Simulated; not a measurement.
Consider the formal exchange of groups at a C–C bond: `C=CC(N)[SeH]` + `C=CI` → `C=CC(=C)I` + `NC[SeH]`.

Isolated molecules relaxed with PBE0-D4/def2-TZVP; ΔE leaves out vibrations. CBS: MP2 limit from def2 TZ/QZ plus the TZ coupled-cluster correction, frozen cores. Functionals use def2-TZVPP. B3LYP here is the variant with VWN-RPA as its local correlation; programs differ in this. def2 core potentials past Kr. For I, Se outer-core shells are correlated without core-valence functions, which leaves a few kJ/mol of doubt a bond. Scalar relativity is left out up to krypton. One conformer a species, not always the lowest.

`C=CC(N)[SeH]`:

Cartesian coordinates in Å:
```
C -0.272 0.674 1.855
C 0.289 0.031 0.841
C -0.326 -0.095 -0.507
N 0.597 0.351 -1.523
Se -0.823 -1.971 -0.879
H -1.246 1.146 1.757
H 0.213 0.742 2.821
H 1.267 -0.431 0.947
H -1.305 0.405 -0.510
H 0.829 1.328 -1.382
H 0.202 0.237 -2.448
H 0.573 -2.417 -0.972
```

`C=CI`:

Cartesian coordinates in Å:
```
C 0.045 -0.768 0.104
C -0.108 0.543 0.139
I 0.327 1.798 -1.458
H 0.413 -1.291 -0.770
H -0.203 -1.360 0.979
H -0.474 1.078 1.006
```

`C=CC(=C)I`:

Cartesian coordinates in Å:
```
C -0.720 -0.558 1.608
C -0.039 0.169 0.728
C 0.101 -0.068 -0.698
C 0.810 0.724 -1.499
I -0.858 -1.738 -1.532
H -1.263 -1.448 1.313
H -0.748 -0.275 2.652
H 0.492 1.056 1.068
H 1.311 1.592 -1.079
H 0.914 0.547 -2.560
```

`NC[SeH]`:

```xyz
8

N     0.545    0.440    0.947
C    -0.469    0.176   -0.041
Se   -0.594   -1.730   -0.480
H     0.525    1.414    1.228
H     1.468    0.232    0.591
H    -0.362    0.697   -0.999
H    -1.446    0.431    0.370
H     0.333   -1.662   -1.617
```

```tsv
level	ΔE (kcal/mol)	difference from CCSD(T)/CBS
PBE-D4	-3.8	-1.2
r2SCAN-D4	-3.5	-0.9
PBE0-D4	-3.4	-0.8
B3LYP-D4	-3.3	-0.7
ωB97X-V	-2.0	0.6
ωB97M-V	-2.0	0.6
B2PLYP	-3.0	-0.4
PBE	-3.7	-1.1
r2SCAN	-3.6	-1.0
PBE0	-3.3	-0.7
B3LYP	-3.0	-0.4
HF/def2-TZVPP	-1.3	1.3
MP2/def2-TZVPP	-3.3	-0.7
SCS-MP2/def2-TZVPP	-2.7	-0.1
CCSD/def2-TZVPP	-1.9	0.7
CCSD(T)/def2-TZVPP	-2.4	0.2
HF/def2-QZVPP	-1.5	1.1
MP2/def2-QZVPP	-3.4	-0.8
SCS-MP2/def2-QZVPP	-2.8	-0.2
HF/CBS(def2)	-1.5	1.1
MP2/CBS(def2)	-3.5	-0.9
CCSD/CBS(def2)	-2.2	0.4
CCSD(T)/CBS	-2.6	0
```

Largest T1 diagnostic among the species: 0.010.

In def2-TZVPP, CCSD(T) changes the Hartree–Fock value by −1.0 kcal/mol (the triples alone add −0.5 kcal/mol) and MP2 changes it by −1.9 kcal/mol.

CCSD(T)/CBS has its own doubt, a few kJ/mol and more with outer-core shells, so smaller differences from it don't rank the levels.

Wall times of runs on species here (6 to 12 atoms): PBE-D4/def2-TZVPP single point (4 runs), 1.1 to 2.9 s each; B3LYP-D4/def2-TZVPP single point (4 runs), 1.5 to 4.1 s each; wB97X-V/def2-TZVPP single point (4 runs), 2.8 to 9 s each; B97M-V/def2-TZVPP single point (2 runs), 4.1 to 11 s each; PBE0-D4/def2-TZVP relaxation (4 runs), 9.5 to 41 s each; CCSD(T)/def2-TZVPP single point (4 runs), 23 s to 1.8 min each. They ran on 2 to 4 threads of various AMD EPYC and Arm Neoverse processors. The hosts were shared, so the times are rough. The program was a development build.
